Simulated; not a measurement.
**Energy profile**

The step: CH₈Si₂ ([CH3][SiH2][SiH3]) + HF → CH₅FSi ([CH3][SiH2][F]) + SiH₄; bonds formed: Si1–F7, Si2–H6; bonds broken: Si1–Si2, H6–F7 (atoms numbered as in the saddle structure below).

```
atom    x (Å)    y (Å)    z (Å)
 Si1   0.1767  -0.8108   0.1672
 Si2  -0.5551   1.4255   1.2149
  H3  -1.2678  -0.9357   0.5927
  H4   0.8427  -1.8494   0.9826
  C5   0.1336  -0.9764  -1.6834
  H6   1.0001   0.7340   0.5815
  F7   1.9222   0.1471   0.1109
  H8  -1.6562   1.6654   0.2490
  H9  -1.0736   0.8951   2.4988
 H10   0.1437   2.7201   1.4704
 H11  -0.5060  -1.8180  -1.9610
 H12  -0.2927  -0.0748  -2.1301
 H13   1.1324  -1.1219  -2.0934
```

Electronic energies by CCSD(T) at an estimated basis limit (MP2 extrapolated from triple and quadruple zeta, plus CCSD(T) − MP2 in triple zeta), on PBE0-D4/def2-TZVP structures; CH9FSi2, closed shell; no counterpoise correction. Computed with an electronic-structure code (basis: def2-TZVPP and def2-QZVPP); correlated methods freeze the cores. Extrapolation: Hartree–Fock as exp(−7.88 √X), correlation as X^−2.97.

**Question.** Give the profile in kJ/mol, counted from the separated reactants. (Judge from chemistry; the value comes from the calculation.)

**Answer.** The calculation gives:
```tsv
point	kJ/mol
separated: CH8Si2 (linked as [CH3][SiH2][SiH3]; Si1, Si2, H3, H4, C5, H8, H9, H10, H11, H12, H13; singlet) + HF (H6, F7; singlet)	0.0
start structure	-10.1
saddle	153.3
end structure	-141.8
separated: CH5FSi (linked as [CH3][SiH2][F]; Si1, H3, H4, C5, F7, H11, H12, H13; singlet) + SiH4 (Si2, H6, H8, H9, H10; singlet)	-136.5
```

T1 diagnostic: at most 0.014.

For scale, one of the runs: CCSD(T)/def2-TZVPP, 272 basis functions, launched by `dft run in.yaml --threads 8 --pin off --events-out ev --progress --plain --max-ram 19148MiB`. Time: 100 s of wall clock on 8 CPU threads of an Arm Neoverse V1; the host was shared. Peak host memory: 6.9 GiB.
